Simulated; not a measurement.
Species: Th III. Configuration: [Rn] 5f1 6f1 (not the ground configuration).

Method: scalar-relativistic Kohn-Sham, PBE, spin-polarised, spherical densities, finite nucleus; open shells are filled with parallel spins first (spin-orbit coupling, left out, can overturn this in heavy ions); Fermi nuclear charge, rms radius 5.7848 fm; computed with a radial shooting solver on a logarithmic mesh with Libxc functionals.

Energy parts (eV):
part                       energy
total                  -719263.34
kinetic                 837448.72
electron-nucleus      -1811903.18
Hartree                 267517.88
exchange-correlation    -12326.76

Orbitals (lengths in bohr, moments of r in powers of bohr; r(90%) holds 90 % of the orbital's charge):
orbital,occ.,eigenvalue (eV),r(90%),<r^2>
1s up,1,-109923.3,0.0261,0.0002786
1s down,1,-109923.3,0.0261,0.0002786
2s up,1,-20396.76,0.0924,0.004174
2s down,1,-20396.76,0.0924,0.004174
2p up,3,-17083.86,0.0897,0.003689
2p down,3,-17083.86,0.0897,0.003689
3s up,1,-5121.853,0.224,0.02673
3s down,1,-5121.780,0.224,0.02673
3p up,3,-4196.247,0.234,0.02843
3p down,3,-4196.171,0.234,0.02843
3d up,5,-3362.926,0.220,0.02364
3d down,5,-3362.868,0.220,0.02364
4s up,1,-1297.196,0.475,0.1242
4s down,1,-1297.147,0.475,0.1242
4p up,3,-994.3711,0.515,0.1442
4p down,3,-994.3309,0.515,0.1442
4d up,5,-679.3561,0.549,0.1581
4d down,5,-679.3132,0.549,0.1581
4f up,7,-342.0730,0.576,0.1610
4f down,7,-342.0033,0.576,0.1610
5s up,1,-295.6324,0.986,0.5445
5s down,1,-295.3795,0.985,0.5440
5p up,3,-203.4923,1.12,0.6931
5p down,3,-203.1367,1.12,0.6921
5d up,5,-104.1394,1.36,0.9884
5d down,5,-103.6536,1.36,0.9865
5f up,1,-18.0541,2.56,3.075
5f down,0,-17.4800,2.58,3.105
6s up,1,-60.4344,2.19,2.658
6s down,1,-59.8253,2.19,2.663
6p up,3,-38.2270,2.68,3.918
6p down,3,-37.6945,2.68,3.934
6f up,1,-6.2654,8.75,41.96

The highest occupied level is 6f up at -6.265 eV. The configuration is held as typed, so some empty levels lie below it. Spin moment in Bohr magnetons: 2. Summed over all electrons, <r^2> = 94.47 bohr^2, which gives a Langevin (diamagnetic) susceptibility term of -74.8 x 10^-6 cm^3/mol. The spin density at the nucleus is -4.209 e/bohr^3 (1s 0.016, 2s -0.159, 3s -1.513, 4s 1.500, 5s -7.648, 6s 3.595). The density falls to 0.001 e/bohr^3 at r = 3.99 bohr.

The calculation behind this took 0.35 s of wall time on one thread (processor not recorded).
